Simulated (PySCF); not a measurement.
Bond length, frequency and bond energy of AtO by level of theory

State: ²Π (doublet), unpaired electrons π ↑. Set-up: basis At def2-TZVPP with ECP60, O def2-TZVPP; scalar-relativistic core potentials; PySCF 2.14. De refers to At + O in their high-spin ground configurations, without counterpoise correction. The functionals are run spin-unrestricted. A positive dipole means At(−)O(+). Levels whose curve was spin-contaminated or gave no clean fit are not listed.

```json
{"Level": "UHF-CCSD", "Re (Å)": "1.987", "ωe (cm⁻¹)": "614", "De (eV)": "1.75", "μ (D)": "n/a"}
{"Level": "UHF-CCSD(T)", "Re (Å)": "1.990", "ωe (cm⁻¹)": "610", "De (eV)": "2.02", "μ (D)": "n/a"}
{"Level": "PBE", "Re (Å)": "1.989", "ωe (cm⁻¹)": "630", "De (eV)": "2.98", "μ (D)": "-2.99"}
{"Level": "r²SCAN", "Re (Å)": "1.980", "ωe (cm⁻¹)": "630", "De (eV)": "2.47", "μ (D)": "-2.83"}
{"Level": "TPSSh", "Re (Å)": "1.985", "ωe (cm⁻¹)": "626", "De (eV)": "2.39", "μ (D)": "-2.80"}
{"Level": "r²SCANh", "Re (Å)": "1.977", "ωe (cm⁻¹)": "626", "De (eV)": "2.23", "μ (D)": "-2.76"}
{"Level": "PBE0", "Re (Å)": "1.971", "ωe (cm⁻¹)": "632", "De (eV)": "2.24", "μ (D)": "-2.81"}
{"Level": "r²SCAN0", "Re (Å)": "1.976", "ωe (cm⁻¹)": "615", "De (eV)": "1.90", "μ (D)": "-2.62"}
{"Level": "CAM-B3LYP", "Re (Å)": "1.974", "ωe (cm⁻¹)": "625", "De (eV)": "2.18", "μ (D)": "-2.91"}
```

The bond length runs from 1.971 Å (PBE0) to 1.990 Å (UHF-CCSD(T)). De spans 1.75 eV (UHF-CCSD, coupled cluster) to 2.98 eV (PBE, GGA).

Correlated steps freeze 5 core orbitals. These are scalar-relativistic numbers at best; spin–orbit coupling would shift them, the dissociation energy most. The CCSD T1 diagnostic is raised, a sign that a single reference may not be enough here. The state was picked by a PBE0 search and need not be the measured ground state.
